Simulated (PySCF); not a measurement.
C₂H₇NOSi₂. Atoms are numbered in the order given.

```xyz
13

C      0.6726     2.5165     0.0000
C      0.3887     1.0414     0.0000
N      1.3297     0.1681     0.0000
Si     0.7709    -1.5135     0.0000
O     -0.9074    -1.3314     0.0000
Si    -1.3925     0.2747     0.0000
H      0.2162     2.9937     0.8847
H      0.2162     2.9937    -0.8847
H      1.7565     2.7016     0.0000
H      1.2338    -2.2222     1.2197
H      1.2338    -2.2222    -1.2197
H     -2.1849     0.6130     1.2150
H     -2.1849     0.6130    -1.2150
```
Charge 0, spin multiplicity 1.

Coordinates come from a B3LYP-D3(BJ)/def2-SVP optimisation. The structure was generated by enumeration, and PubChem lists no compound with its InChIKey, so it may never have been made.

Computed with PySCF with CAM-B3LYP/def2-TZVP.

ESP charges are fitted to the potential on shells at 1.4 to 2.0 van der Waals radii. Atomic charges (e):

```tsv
atom	meta-Löwdin	ESP fit	IAO	Löwdin	Mulliken
C1	-0.35	-0.53	-0.43	-0.29	-0.36
C2	-0.02	0.48	-0.05	-0.35	-0.03
N3	-0.50	-0.62	-0.57	0.00	-0.28
Si4	0.97	0.60	1.13	0.19	0.52
O5	-0.83	-0.44	-0.90	-0.04	-0.46
Si6	0.81	0.39	0.95	0.25	0.40
H7	0.12	0.13	0.15	0.13	0.13
H8	0.12	0.13	0.15	0.13	0.13
H9	0.13	0.16	0.16	0.13	0.13
H10	-0.12	-0.08	-0.15	-0.04	-0.05
H11	-0.12	-0.08	-0.15	-0.04	-0.05
H12	-0.11	-0.08	-0.15	-0.04	-0.04
H13	-0.11	-0.08	-0.15	-0.04	-0.04
```

Computed Mayer and Wiberg (Löwdin basis) orders of the bonds:
```tsv
bond	Mayer	Wiberg
C1–C2	0.90	1.31
C2–N3	1.91	2.22
N3–Si4	1.05	1.25
Si4–O5	1.07	1.47
C2–Si6	0.95	0.97
O5–Si6	1.12	1.51
C1–H7	0.96	0.89
C1–H8	0.96	0.89
C1–H9	0.97	0.89
Si4–H10	0.95	0.94
Si4–H11	0.95	0.94
Si6–H12	0.94	0.94
Si6–H13	0.94	0.94
```
